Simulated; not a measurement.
Results at the PBE0-D4/def2-TZVP geometry: LUMO energy (PBE0/def2-TZVPP) 0.74 eV; LUMO energy (B3LYP/def2-TZVPP) 0.48 eV; HOMO–LUMO gap (ωB97M-V/def2-TZVPP) 10.45 eV.

Each molecule was computed in one conformer, which needn't be the lowest.

Question: Which molecule gave them?
A. `C=CN[SiH2]Cl`
B. `C=CN[SiH2]C`
C. `C/N=C(\C)[SiH3]`
D. `C=CCN`

Answer: B. The others give `C=CCN`: 0.25, -0.02, 11.46; `C/N=C(\C)[SiH3]`: -0.60, -0.83, 10.74; `C=CN[SiH2]Cl`: 0.26, 0.04, 10.76.

B3LYP here is the variant with VWN-RPA as its local correlation; programs differ in this.

Wall times of runs on species here: PBE0-D4/def2-TZVP vibrational analysis (2 runs), 85 to 86 s each. They ran on 2 to 4 threads (processor not recorded). Development build of the program.
